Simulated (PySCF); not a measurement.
This PySCF input asks for the NMR shieldings of SMILES BrB1CCCCO1, C4H8BBrO; the geometry comes from GFN2-xTB.

```python
import basis_set_exchange as bse
import numpy as np
from pyscf import gto, dft
from pyscf.prop import nmr

atoms = """
Br   -1.160246    2.949869    1.456103
B    -0.467789    1.349359    0.713768
C    -1.415196    0.260918    0.043162
C    -0.623881   -1.022594   -0.250576
C     0.765246   -0.661068   -0.778166
C     1.553132    0.108903    0.277681
O     0.851214    1.231000    0.779288
H    -1.816625    0.659724   -0.895242
H    -2.287051    0.031930    0.661052
H    -1.149346   -1.643000   -0.978885
H    -0.516524   -1.605239    0.667949
H     0.662120   -0.041625   -1.672307
H     1.324560   -1.558350   -1.044456
H     2.494405    0.488317   -0.132644
H     1.781566   -0.540155    1.131361
"""
names = dict.fromkeys(["Br", "B", "C", "O", "H"], "pcSseg-1")
basis = {el: gto.basis.parse(bse.get_basis(n, elements=[el], fmt="nwchem")) for el, n in names.items()}
mol = gto.M(atom=atoms, basis=basis, charge=0, verbose=0)
mf = dft.RKS(mol, xc="PBE0")
mf.grids.level = 2
mf.grids.alignment = dft.numint.BLKSIZE   # the property module wants whole blocks of grid points
mf.conv_tol = 1e-9
mf.kernel()

calc = nmr.RKS(mf)   # GIAO
C = mf.mo_coeff
Co = C[:, mf.mo_occ > 0]
resp = mf.gen_response(singlet=True, hermi=2)
def vind(x):   # induced exchange potential for any number of trial vectors
    d = np.einsum("pi,xij,qj->xpq", C, 2 * x.reshape(-1, C.shape[1], Co.shape[1]), Co, optimize=True)
    return np.einsum("xpq,pi,qj->xij", resp(d - d.transpose(0, 2, 1)), C, Co, optimize=True).ravel()
mo1, _ = nmr.rhf.solve_mo1(calc, with_cphf=vind)
sigma = calc.kernel(mo1)
for i, s in enumerate(sigma):   # ppm
    w = np.linalg.eigvalsh((s + s.T) / 2)
    print("%2d %-2s iso %8.1f  s11 %8.1f  s22 %8.1f  s33 %8.1f" % (i, mol.atom_pure_symbol(i), w.mean(), *w))
```

**Question.** What does it print?

**Answer.** 
```
 0 Br iso   2370.3  s11   1885.3  s22   2462.7  s33   2762.9
 1 B  iso     55.5  s11     26.9  s22     53.5  s33     86.1
 2 C  iso    164.3  s11    146.2  s22    165.9  s33    181.0
 3 C  iso    162.7  s11    156.7  s22    163.3  s33    168.0
 4 C  iso    155.7  s11    151.3  s22    154.2  s33    161.6
 5 C  iso    116.1  s11     92.8  s22    103.2  s33    152.2
 6 O  iso    135.7  s11    -54.2  s22    131.3  s33    329.9
 7 H  iso     30.4  s11     25.7  s22     30.3  s33     35.2
 8 H  iso     30.2  s11     25.0  s22     30.3  s33     35.3
 9 H  iso     29.9  s11     24.6  s22     28.0  s33     36.9
10 H  iso     30.3  s11     26.2  s22     28.5  s33     36.1
11 H  iso     30.1  s11     26.8  s22     28.1  s33     35.4
12 H  iso     30.1  s11     25.7  s22     27.5  s33     37.0
13 H  iso     27.1  s11     22.2  s22     26.8  s33     32.3
14 H  iso     27.4  s11     22.8  s22     26.4  s33     32.9
```

These numbers come from an equivalent density-fitted implementation of the same equations, which agrees with the script to about 0.01 ppm for H and up to a few tenths of a ppm for heavy atoms, so last digits may differ.

Relativistic effects, spin–orbit coupling among them, are left out; they matter for Br and for the light atoms bonded to it.

Size and cost of the density-fitted run: 183 basis functions, 28 s wall time on 1 thread of an Arm Neoverse V1, shared host; peak memory 0.97 GiB.
